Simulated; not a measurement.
Ge V, configuration [Ar] 3d10.

All-electron calculation, Dirac Kohn-Sham, PBE, spin-unpolarised, spherical densities, point nucleus; speed of light set to 13703.6 atomic units (100 times the physical value, a model run). Program: a radial shooting solver on a logarithmic mesh with Libxc functionals.

Energy parts (eV):
part                       energy
total                  -56405.321
kinetic                 56371.028
electron-nucleus      -133606.265
Hartree                 22937.883
exchange-correlation    -2107.967

Orbitals (lengths in bohr, moments of r in powers of bohr; <r^-3> diverges for s and p1/2; r(max) is where P^2 peaks):
\begin{tabular}{lrrrrrr}
orbital & occ. & eigenvalue (eV) & r(max) & <r^4> & <1/r> & <r^-3> \\ \hline
1s1/2 & 2 & -10853.00 & 0.03158 & 0.00002393 & 31.50 & - \\
2s1/2 & 2 & -1385.964 & 0.1795 & 0.005006 & 6.920 & - \\
2p1/2 & 2 & -1239.329 & 0.1427 & 0.003532 & 6.892 & - \\
2p3/2 & 4 & -1239.326 & 0.1427 & 0.003532 & 6.892 & 939.2 \\
3s1/2 & 2 & -211.7549 & 0.5516 & 0.3457 & 2.233 & - \\
3p1/2 & 2 & -163.1386 & 0.5471 & 0.4251 & 2.112 & - \\
3p3/2 & 4 & -163.1382 & 0.5471 & 0.4251 & 2.112 & 126.1 \\
3d3/2 & 4 & -78.5495 & 0.5020 & 0.9318 & 1.810 & 14.52 \\
3d5/2 & 6 & -78.5494 & 0.5020 & 0.9318 & 1.810 & 14.52 \\
\end{tabular}

The highest occupied level is 3d5/2 at -78.549 eV. The density falls to 0.001 e/bohr^3 at r = 2.35 bohr.

The calculation behind this took 0.07 s of wall time on one thread (processor not recorded).
